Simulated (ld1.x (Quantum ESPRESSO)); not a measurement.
## Logarithmic derivatives: iridium (Ir), TM

iridium (Ir), norm-conserving Troullier–Martins (Kleinman–Bylander form), made with ld1.x (Quantum ESPRESSO) 7.5 (LDA (PZ), fully relativistic). Core [Xe] 4f14, reference 5d7 6s1.75 6p0 (charge +0.25). Waves: 6s (bound): rc 2.35 bohr; 5d (bound): rc 1.30 bohr; 6p (bound, empty): rc 2.55 bohr. Local part: the p channel. Core correction: none.

Open shells are filled in proportion to 2j + 1 (rel_dist='average').

The phase is arctan(r·u′/u) with u = r·R(r), unwrapped; energies in Ry, scanned from -3 to 5 Ry. A pole is an energy at which the radial function vanishes at the test radius. The pseudo phase is shifted by a multiple of π to meet the all-electron one at the reference energy, and phase errors are pseudo minus all-electron; the curves can meet again beyond the range given. Levels narrower than the energy grid can be missing from the lists of poles.

```
channel  radius (bohr)  reference energy (Ry)  poles, all-electron  poles, pseudo  unbroken range about the reference energy with phases within 0.05 rad  phase error 1 Ry above the reference energy (rad)
      s           2.75                  -0.61                 1.10     0.48, 2.10                                                              below 0.2                                             -0.078
   p1/2           2.75                  -0.24                 2.24           2.07                                       not even at the reference energy                                             +0.116
   p3/2           2.75                  -0.19                 2.82           2.07                                       not even at the reference energy                                             -0.119
   d3/2           2.75                  -0.74                -0.45          -0.43                                                              below 0.5                                             +0.036
   d5/2           2.75                  -0.65                -0.31          -0.29                                                              below 0.6                                             +0.034
```

Phases in the p3/2 channel:

```json
{"E (Ry)": "-3.00", "all-electron": "1.355", "pseudo": "1.335"}
{"E (Ry)": "-2.76", "all-electron": "1.341", "pseudo": "1.323"}
{"E (Ry)": "-2.52", "all-electron": "1.325", "pseudo": "1.308"}
{"E (Ry)": "-2.28", "all-electron": "1.308", "pseudo": "1.292"}
{"E (Ry)": "-2.04", "all-electron": "1.288", "pseudo": "1.272"}
{"E (Ry)": "-1.80", "all-electron": "1.265", "pseudo": "1.248"}
{"E (Ry)": "-1.56", "all-electron": "1.236", "pseudo": "1.218"}
{"E (Ry)": "-1.32", "all-electron": "1.200", "pseudo": "1.180"}
{"E (Ry)": "-1.08", "all-electron": "1.152", "pseudo": "1.128"}
{"E (Ry)": "-0.84", "all-electron": "1.086", "pseudo": "1.055"}
{"E (Ry)": "-0.60", "all-electron": "0.991", "pseudo": "0.946"}
{"E (Ry)": "-0.36", "all-electron": "0.840", "pseudo": "0.769"}
{"E (Ry)": "-0.12", "all-electron": "0.586", "pseudo": "0.457"}
{"E (Ry)": "0.12", "all-electron": "0.157", "pseudo": "-0.058"}
{"E (Ry)": "0.36", "all-electron": "-0.396", "pseudo": "-0.617"}
{"E (Ry)": "0.60", "all-electron": "-0.826", "pseudo": "-0.986"}
{"E (Ry)": "0.84", "all-electron": "-1.081", "pseudo": "-1.196"}
{"E (Ry)": "1.08", "all-electron": "-1.232", "pseudo": "-1.324"}
{"E (Ry)": "1.32", "all-electron": "-1.330", "pseudo": "-1.410"}
{"E (Ry)": "1.56", "all-electron": "-1.397", "pseudo": "-1.473"}
{"E (Ry)": "1.80", "all-electron": "-1.446", "pseudo": "-1.523"}
{"E (Ry)": "2.04", "all-electron": "-1.485", "pseudo": "-1.565"}
{"E (Ry)": "2.28", "all-electron": "-1.516", "pseudo": "-1.604"}
{"E (Ry)": "2.52", "all-electron": "-1.542", "pseudo": "-1.643"}
{"E (Ry)": "2.76", "all-electron": "-1.565", "pseudo": "-1.685"}
{"E (Ry)": "3.00", "all-electron": "-1.586", "pseudo": "-1.736"}
{"E (Ry)": "3.24", "all-electron": "-1.605", "pseudo": "-1.802"}
{"E (Ry)": "3.48", "all-electron": "-1.624", "pseudo": "-1.905"}
{"E (Ry)": "3.72", "all-electron": "-1.642", "pseudo": "-2.098"}
{"E (Ry)": "3.96", "all-electron": "-1.661", "pseudo": "-2.562"}
{"E (Ry)": "4.20", "all-electron": "-1.680", "pseudo": "-3.506"}
{"E (Ry)": "4.44", "all-electron": "-1.701", "pseudo": "-4.108"}
{"E (Ry)": "4.68", "all-electron": "-1.725", "pseudo": "-4.345"}
{"E (Ry)": "4.92", "all-electron": "-1.752", "pseudo": "-4.460"}
```

The run behind this took 2.5 s of wall time on one thread (processor not recorded).
